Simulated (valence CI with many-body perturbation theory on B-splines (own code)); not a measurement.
**Forbidden lines of Cm47+**

Level of theory: valence CI with perturbative core correlation (CI+MBPT): three valence electrons over a frozen Dirac-Fock core [Kr] 4d10, radial functions for each j: 7 s, 7 p, 7 d, 7 f, 4 g, 2 h, with the one-electron correlation potential Σ1, the two-electron term Σ2, the three-electron term Σ3, Breit, model QED; selected CI, second order for the rest, scaled by the run's own slope (own B-spline code, finite nucleus).

The last digits are not significant, and no measured levels were compared; by estimate large intervals hold to a few tenths of a per cent, small ones and those within an open d or f shell to about a per cent. The list stops below the first excitations out of the core.

Lines 1 to 50 of 120 in falling wavelength, among levels below 260.476 eV, chosen from the decays that carry over 1 % of a level's rate. Wavelengths and rates use the calculated energies. Electric multipoles are in the length gauge, E1 and E2 with the static RPA response of the core. S is in atomic units (e²a₀⁴ for E2 and M2, e²a₀⁶ for E3), for M1 in squared Bohr magnetons. Weak lines are less certain than strong ones. Lines between different terms over intervals too small for the method are left out, as are lines whose strength nearly cancels. The highest levels of a list are the least certain.

Levels are named by their leading jj configuration (3d3/2^4 stands for four electrons in 3d with j = 3/2), which in mixed levels can hold well under half, so a name can repeat and another be missing. Letters in brackets count levels of one name in rising energy.

```csv
λ vac (nm),Upper,Lower,Type,A (s⁻¹),S (a.u.)
525.1,(4f5/2^2 4f7/2) J=9/2 [b],(4f5/2^2 4f7/2) J=11/2 [b],M1,4.95e+01,2.65e+00
380.3,(4f5/2^2 4f7/2) J=7/2 [a],(4f5/2^2 4f7/2) J=9/2 [a],M1,2.49e+02,4.07e+00
333.6,(4f5/2^2 4f7/2) J=15/2,(4f5/2^2 4f7/2) J=13/2,M1,2.53e+02,5.57e+00
253.5,(4f5/2^3) J=5/2,(4f5/2^3) J=3/2,M1,5.55e+01,2.01e-01
241.3,(4f5/2^2 4f7/2) J=9/2 [b],(4f5/2^2 4f7/2) J=7/2 [b],M1,1.02e+03,5.30e+00
207.7,(4f5/2^2 4f7/2) J=1/2,(4f5/2^2 4f7/2) J=3/2 [a],M1,7.41e+02,4.92e-01
202.7,(4f5/2^2 4f7/2) J=3/2 [b],(4f5/2^2 4f7/2) J=3/2 [a],M1,1.03e+03,1.27e+00
193.9,(4f5/2^2 4f7/2) J=3/2 [b],(4f5/2^2 4f7/2) J=5/2 [a],M1,3.54e+02,3.83e-01
187.3,(4f5/2^2 4f7/2) J=13/2,(4f5/2^2 4f7/2) J=11/2 [a],M1,2.61e+03,8.88e+00
184.1,(4f5/2 4f7/2^2) J=11/2 [b],(4f5/2 4f7/2^2) J=9/2 [a],M1,8.93e+02,2.48e+00
179.1,(4f5/2^2 4f7/2) J=11/2 [b],(4f5/2^2 4f7/2) J=13/2,M1,2.71e+02,6.94e-01
176.2,(4f5/2 4f7/2^2) J=7/2 [c],(4f5/2 4f7/2^2) J=5/2 [b],M1,1.42e+03,2.30e+00
161.6,(4f5/2 4f7/2^2) J=17/2,(4f5/2 4f7/2^2) J=15/2,M1,1.32e+03,3.72e+00
143.8,(4f5/2 4f7/2^2) J=7/2 [b],(4f5/2 4f7/2^2) J=9/2 [b],M1,1.08e+03,9.51e-01
131.8,(4f5/2^2 4f7/2) J=11/2 [b],(4f5/2^2 4f7/2) J=9/2 [a],M1,8.43e+02,8.59e-01
115.3,(4f5/2 4f7/2^2) J=7/2 [b],(4f5/2^2 4f7/2) J=7/2 [c],M1,4.71e+03,2.14e+00
111.3,(4f5/2^2 4f7/2) J=5/2 [a],(4f5/2^3) J=5/2,M1,2.82e+03,8.65e-01
109.8,(4f5/2^2 4f7/2) J=7/2 [c],(4f5/2^2 4f7/2) J=9/2 [b],M1,1.15e+03,4.49e-01
108.6,(4f5/2^2 4f7/2) J=3/2 [a],(4f5/2^3) J=5/2,M1,1.68e+03,3.19e-01
108.2,(4f5/2 4f7/2^2) J=13/2 [b],(4f5/2 4f7/2^2) J=13/2 [a],M1,1.09e+03,7.19e-01
107.3,(4f5/2^2 4f7/2) J=7/2 [a],(4f5/2^3) J=5/2,M1,4.86e+02,1.78e-01
105.4,(4f5/2^2 4f7/2) J=9/2 [b],(4f5/2^2 4f7/2) J=9/2 [a],M1,1.61e+03,7.00e-01
104.9,(4f5/2 4f7/2^2) J=11/2 [a],(4f5/2^2 4f7/2) J=11/2 [b],M1,2.14e+03,1.10e+00
98.37,(4f5/2^3) J=5/2,(4f5/2^3) J=9/2,E2,2.17e+00,1.07e-02
95.42,(4f5/2 4f7/2^2) J=7/2 [b],(4f5/2 4f7/2^2) J=7/2 [a],M1,3.25e+03,8.38e-01
94.01,(4f5/2 4f7/2^2) J=3/2 [a],(4f5/2^2 4f7/2) J=3/2 [b],M1,1.33e+03,1.64e-01
93.66,(4f5/2 4f7/2^2) J=3/2 [a],(4f5/2^2 4f7/2) J=5/2 [b],M1,5.00e+03,6.09e-01
92.38,(4f5/2 4f7/2^2) J=9/2 [b],(4f5/2^2 4f7/2) J=9/2 [b],M1,1.46e+04,4.26e+00
91.56,(4f5/2^2 4f7/2) J=11/2 [b],(4f5/2^2 4f7/2) J=11/2 [a],M1,7.12e+02,2.43e-01
90.90,(4f5/2 4f7/2^2) J=13/2 [a],(4f5/2^2 4f7/2) J=13/2,M1,1.02e+04,3.98e+00
89.97,(4f5/2 4f7/2^2) J=9/2 [c],(4f5/2 4f7/2^2) J=11/2 [a],M1,7.19e+02,1.94e-01
89.33,(4f5/2^2 4f7/2) J=7/2 [c],(4f5/2^2 4f7/2) J=5/2 [b],M1,1.08e+04,2.29e+00
87.40,(4f5/2 4f7/2^2) J=9/2 [c],(4f5/2 4f7/2^2) J=7/2 [a],M1,7.47e+03,1.85e+00
87.38,(4f5/2 4f7/2^2) J=7/2 [a],(4f5/2^2 4f7/2) J=7/2 [b],M1,2.62e+03,5.18e-01
85.92,(4f5/2 4f7/2^2) J=7/2 [c],(4f5/2^2 4f7/2) J=7/2 [c],M1,1.03e+04,1.94e+00
84.68,(4f5/2 4f7/2^2) J=15/2,(4f5/2^2 4f7/2) J=15/2,M1,2.36e+04,8.52e+00
83.05,(4f5/2 4f7/2^2) J=11/2 [b],(4f5/2^2 4f7/2) J=9/2 [b],M1,9.64e+03,2.46e+00
83.05,(4f5/2^2 4f7/2) J=7/2 [b],(4f5/2^3) J=5/2,M1,4.56e+04,7.76e+00
82.42,(4f5/2 4f7/2^2) J=9/2 [c],(4f5/2 4f7/2^2) J=9/2 [a],M1,3.08e+03,6.40e-01
80.16,(4f5/2 4f7/2^2) J=5/2 [a],(4f5/2^2 4f7/2) J=3/2 [b],M1,6.01e+03,6.89e-01
77.97,(4f5/2^2 4f7/2) J=9/2 [b],(4f5/2^2 4f7/2) J=11/2 [a],M1,2.45e+02,4.30e-02
77.35,(4f5/2^2 4f7/2) J=5/2 [a],(4f5/2^3) J=3/2,M1,3.65e+04,3.75e+00
76.03,(4f7/2^3) J=9/2,(4f5/2 4f7/2^2) J=9/2 [b],M1,9.35e+03,1.52e+00
76.03,(4f5/2^2 4f7/2) J=3/2 [a],(4f5/2^3) J=3/2,M1,3.48e+04,2.27e+00
75.45,(4f5/2^2 4f7/2) J=7/2 [c],(4f5/2^2 4f7/2) J=7/2 [b],M1,4.81e+03,6.12e-01
74.24,(4f5/2 4f7/2^2) J=9/2 [a],(4f5/2^2 4f7/2) J=7/2 [a],M1,2.29e+04,3.47e+00
73.94,(4f5/2^2 4f7/2) J=11/2 [a],(4f5/2^3) J=9/2,M1,7.47e+04,1.34e+01
72.49,(4f7/2^3) J=15/2,(4f5/2 4f7/2^2) J=15/2,M1,3.37e+04,7.62e+00
71.71,(4f5/2 4f7/2^2) J=11/2 [b],(4f5/2^2 4f7/2) J=11/2 [b],M1,3.17e+04,5.20e+00
70.92,(4f5/2^2 4f7/2) J=5/2 [b],(4f5/2^3) J=5/2,M1,2.67e+04,2.12e+00
```

Time and hardware: the calculation behind this needed 44 s (wall time) on one thread of Intel Xeon at 2.3 GHz. The host was shared with other jobs, which can slow a run.
